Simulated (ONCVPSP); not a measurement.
# Pseudopotential generation for francium (Fr): ONCV, LDA (Perdew-Zunger), scalar-relativistic.

- Element: Fr
- Generator: ONCVPSP 4.0.1
- Type: optimised norm-conserving Vanderbilt (ONCV)
- Functional: LDA (Perdew-Zunger)
- Relativity: scalar-relativistic
- Frozen core: [Xe] 4f14 5d10
- Valence charge: 9
- Reference configuration: 6s2 6p6 7s1
- Partial waves: 6s+7s: rc 2.90 bohr, ncon 4, nbas 7, qcut 4.8 1/bohr, 2 projectors; 6p: rc 3.00 bohr, ncon 4, nbas 7, qcut 3.8 1/bohr, 1 projector; d scattering state at 0.23 Ha: rc 2.40 bohr, ncon 4, nbas 8, qcut 4.8 1/bohr, 2 projectors, debl 2.9 Ha
- Local potential: polynomial inside 2.30 bohr (lpopt 5, dvloc0 0 Ha)
- Core correction: polynomial model core, fcfact 0.5

Poles of the logarithmic derivatives, all-electron (AE) and pseudo (PS). s: poles at -0.9, 2.1 (AE) and -0.9, 2.1, 3.4 (PS) Ha. p: poles at -0.2, 2.8 (AE) and -0.2, 1.6, 4.2 (PS) Ha. d: poles at -2.1, 2.0 (AE) and 2.0 (PS) Ha. Test radii: s 2.95, p 3.04, d 2.44 bohr.

- Cutoffs needed: 6.6 Ha and 8.2 Ha (the cutoffs (Ha) at which the residual kinetic energy of the hardest occupied pseudo-wave falls to 1 and 0.1 mHa per electron) The cutoffs count occupied waves only; projector 2 of the d channel, the hardest unoccupied one, needs 41 Ha at the loose tolerance.
- Ghost test: no bound ghost flagged; no localised positive-energy state flagged
- Largest excitation error: +17 meV (all-electron minus pseudo) for 6s2 6p6 7s0 7p1, out of 4 test configurations
- rms error of d²Exc/dni dnj: 5.97 mHa without and 0.58 mHa with the model core

The ONCVPSP run behind this took 7.5 s (wall time) on one thread (processor not recorded). The command was `oncvpsp.x < Fr.dat > Fr.out`.
